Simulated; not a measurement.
Reactions of B2H6OSi (`B[SiH2]BO`).

Computed with an electronic-structure code on PBE0-D4/def2-TZVP structures; ΔE is electronic, products minus reactants. CBS: MP2 limit from def2 TZ/QZ plus the TZ coupled-cluster correction, frozen cores. This one scheme is used for every species. One conformer a species, not always the lowest. Close contacts that the SMILES don't draw, and that count in the energies: H···B 1.28 Å in `B[SiH2]CB[SiH3]`.

(1) Order these by ΔE at CCSD(T)/CBS, lowest first. (An estimate is asked.)
A. `B[SiH2]BO` + `CB[SiH3]` → `B[SiH2]CB[SiH3]` + `BO`
B. `B[SiH2]BO` + CH₄ → `C[SiH2]BO` + BH₃
C. `B[SiH2]BO` + CH₃OH → `CO[SiH2]BO` + BH₃
D. `B[SiH2]BO` + `O[SiH2]F` → `B[SiH2]O[SiH2]F` + `BO`
E. `B[SiH2]BO` + `C[SiH3]` → `B[SiH2]B[SiH2]C` + H₂O
F. `B[SiH2]BO` → `BBO` + `[SiH2]`
G. `B[SiH2]BO` + `N#CO` → `BOC#N` + `OB[SiH3]`
H. `B[SiH2]BO` + NH₃ → `B[SiH2]N` + `BO`

Largest T1 diagnostic: 0.016, for `B[SiH2]BO`.

Answers

(1) G (-142.5 kJ/mol), D (-117.6 kJ/mol), C (-104.3 kJ/mol), A (-78.4 kJ/mol), H (-55.7 kJ/mol), B (-0.6 kJ/mol), E (+146.1 kJ/mol), F (+221.1 kJ/mol).

Wall-clock times of runs on species here: PBE0-D4/def2-TZVP vibrational analysis (17 runs), 0.8 s to 2.9 min each. They ran on 2 to 4 threads of various AMD EPYC, Arm Neoverse and Intel Xeon processors (where recorded). Some shared hosts; development build.
